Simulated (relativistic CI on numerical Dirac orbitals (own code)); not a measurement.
## Forbidden transitions in Lr LXXXVI

Method of calculation: Dirac-Coulomb-Breit CI, separate exchange-only KLI orbitals for each configuration, QED by a radiative potential, unscaled Slater integrals (own radial code, finite nucleus).

Configurations in the expansion (outside the closed core [Ne]): 3s2 3p6, 3s2 3p5 3d, 3s 3p6 3d, 3s2 3p5 4s, 3s2 3p5 4p, 3s2 3p5 4d, 3s2 3p5 4f, 3s 3p6 4s, 3p6 3d2, 3p5 3d3, 3p5 3d2 4s, 3p5 3d2 4p, 3p5 3d2 4d, 3p5 3d2 4f, 3p6 3d 4s, 3p5 3d 4s2, 3p5 3d 4s 4p, 3p5 3d 4s 4d, 3p5 3d 4s 4f. Double excitations out of closed p, d and f shells are left out; levels of such configurations are missing from the list, as are those of other unlisted configurations, and high levels can miss mixing partners.

```csv
λ vac (Å),Lower,Upper,Type,A (s⁻¹),log gf
2.2333,3s2 3p5 3d 3D°_2 [5],3s2 3p5 4d 3P°_0 [47],E2,4.47e+11,-3.48
2.7243,3s2 3p5 3d 3P°_0 [2],3s2 3p5 4s 3P°_2 [18],E2,2.67e+10,-3.83
2.7359,3s2 3p5 3d 3P°_1 [3],3s2 3p5 4s 3P°_2 [18],E2,7.36e+10,-3.38
2.7369,3s2 3p5 3d 3F°_3 [4],3s2 3p5 4s 3P°_2 [18],E2,7.27e+10,-3.39
2.7415,3s2 3p5 3d 3D°_2 [5],3s2 3p5 4s 3P°_2 [18],E2,9.04e+10,-3.29
2.9659,3s2 3p5 3d 3F°_4 [6],3s2 3p5 4s 3P°_2 [18],E2,2.00e+11,-2.88
2.9726,3s2 3p5 3d 1D°_2 [7],3s2 3p5 4s 3P°_2 [18],E2,3.18e+10,-3.68
2.9844,3s2 3p5 3d 3D°_3 [8],3s2 3p5 4s 3P°_2 [18],E2,8.88e+10,-3.23
4.1339,3s 3p6 3d 3D_1 [14],3p6 3d2 3P_1 [28],E2,3.57e+10,-3.56
4.1395,3s 3p6 3d 3D_3 [16],3p6 3d2 1D_2 [48],E2,1.62e+10,-3.68
4.1473,3s 3p6 3d 3D_1 [14],3p6 3d2 3P_2 [25],E2,2.62e+10,-3.47
4.1579,3s 3p6 3d 3D_2 [15],3p6 3d2 1G_4 [27],E2,3.56e+10,-3.08
4.1614,3s 3p6 3d 3D_3 [16],3p6 3d2 3F_4 [37],E2,4.95e+10,-2.94
4.1706,3s 3p6 3d 3D_1 [14],3p6 3d2 3F_3 [24],E2,1.52e+10,-3.56
4.1715,3s 3p6 3d 1D_2 [17],3p6 3d2 1D_2 [48],E2,6.12e+10,-3.10
4.1872,3s 3p6 3d 3D_2 [15],3p6 3d2 3F_3 [24],E2,2.40e+10,-3.36
4.1937,3s 3p6 3d 1D_2 [17],3p6 3d2 3F_4 [37],E2,2.62e+10,-3.21
4.7082,3s 3p6 3d 3D_3 [16],3p6 3d2 1G_4 [27],E2,7.27e+09,-3.66
4.7156,3s 3p6 3d 3D_3 [16],3p6 3d2 3P_2 [25],E2,1.49e+10,-3.61
4.7355,3s 3p6 3d 3D_1 [14],3p6 3d2 3F_2 [22],E2,1.16e+10,-3.71
4.7458,3s 3p6 3d 3D_3 [16],3p6 3d2 3F_3 [24],E2,1.09e+10,-3.59
4.7496,3s 3p6 3d 1D_2 [17],3p6 3d2 1G_4 [27],E2,1.25e+10,-3.42
4.7569,3s 3p6 3d 3D_2 [15],3p6 3d2 3F_2 [22],E2,2.49e+10,-3.37
6.7172,3s2 3p5 3d 3F°_4 [6],3s2 3p5 3d 3F°_3 [13],M1,3.29e+10,-2.81
6.7788,3s2 3p5 3d 1D°_2 [7],3s2 3p5 3d 3P°_2 [12],M1,1.97e+10,-3.17
6.7994,3s2 3p5 3d 3F°_3 [4],3s2 3p5 3d 3F°_2 [10],M1,3.51e+10,-2.91
6.8128,3s2 3p5 3d 3D°_3 [8],3s2 3p5 3d 3F°_3 [13],M1,1.39e+10,-3.17
6.8278,3s2 3p5 3d 3D°_2 [5],3s2 3p5 3d 3F°_2 [10],M1,1.25e+10,-3.36
6.8404,3s2 3p5 3d 3D°_3 [8],3s2 3p5 3d 3P°_2 [12],M1,1.56e+10,-3.26
7.0141,3s2 3p5 3d 1P°_1 [9],3s2 3p5 3d 3P°_2 [12],M1,1.50e+10,-3.26
```

Terms are leading LS components. Brackets give the number of a level in order of energy, since labels repeat. The list gives strong lines, with weight on those to low levels, among the lowest 200 of 1944 levels, so that lines to higher ones, which can be the strongest, are missing. Levels whose partners in the same complex of configurations lie outside the list can be far off, and so can their lines. Rates are taken at the computed energies, electric ones in the length gauge.

At this charge energies of transitions that change n are usually good to better than 1 %, and those within a shell (Δn = 0) to a few per cent.

Question: From the table, what is the radiative lifetime of 3s2 3p5 4s 3P°_2?

Answer: The listed rates from this level add up to about 5.84e+11 s⁻¹, 99 % of its decay; with all channels τ = 1.69e-12 s.

LS names give the leading component of a level, which can be under half, so a name can repeat, a term be missing and a line seem to break the LS rules.

Cost: the calculation behind this needed 1.4 s on one thread of Arm Neoverse V2. The host was shared, so the time is rough.
